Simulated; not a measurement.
Isomers of C10H14Br2O4Ti⁻ (doublet), relaxed with r2SCAN-D4/def2-SVP; total energies from the program at ωB97M-V/def2-TZVP.

```tsv
isomer	description	energy (Eh)
A	trans-[TiBr2(acac)2]- (C₁₀H₁₄Br₂O₄Ti⁻)	-6688.22069
B	cis-[TiBr2(acac)2]- (C10H14Br2O4Ti⁻)	-6688.21306
```

Single mean-field runs in def2-TZVP are fitted with def2-universal-jkfit.

Q: Work out the relative energies (1 Eh = 2625.5 kJ/mol) and the Boltzmann populations at 800 K from electronic energies alone (R = 8.314 J/mol/K).

A: ΔE: A 0.0, B 20.0 kJ/mol. RT = 6.65 kJ/mol. Factors exp(−ΔE/RT): A 1, B 0.0494; sum 1.049. Populations: A 95.3 %, B 4.7 %. Zero-point energy, vibrational entropy and symmetry numbers are left out and can shift these; an error of 4 kJ/mol changes a ratio by a factor of 1.8. Over the other density-functional and correlated levels in def2 sets, the gap between A and B ranges from 17 to 23 kJ/mol.

Run times: of two timed runs behind this (wB97M-V/def2-TZVP single point), the shorter took 18 s of wall time and the longer 20 s, on one NVIDIA H100 GPU, with 4 threads of AMD EPYC 7R13. Shared hosts and GPUs; development build.
